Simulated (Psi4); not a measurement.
CdI (SMILES [Cd][I]), doublet, geometry from GFN2-xTB (such geometries of metal compounds can be far from the true shape) (the spin is typed, not shown lowest) (core potentials on Cd, I).

The Psi4 input:
```
memory 2 GB

molecule {
0 2
  Cd   -0.00000000   -0.00000000   -1.49381317
  I     0.00000000    0.00000000    1.35288740
}

set basis def2-svpd
set reference uks

energy('b3lyp5')
print_variables()
```

Q: What does this run give for the <S^2>, total energy, dipole moment, nuclear repulsion energy?

A: 
```yaml
"<S^2>": 0.754
total_energy: -465.4441 Eh
dipole_moment: 3.44 D
nuclear_repulsion_energy: 92.9457 Eh
```

These values belong to the state on which the SCF converged, which isn't shown to be the lowest.
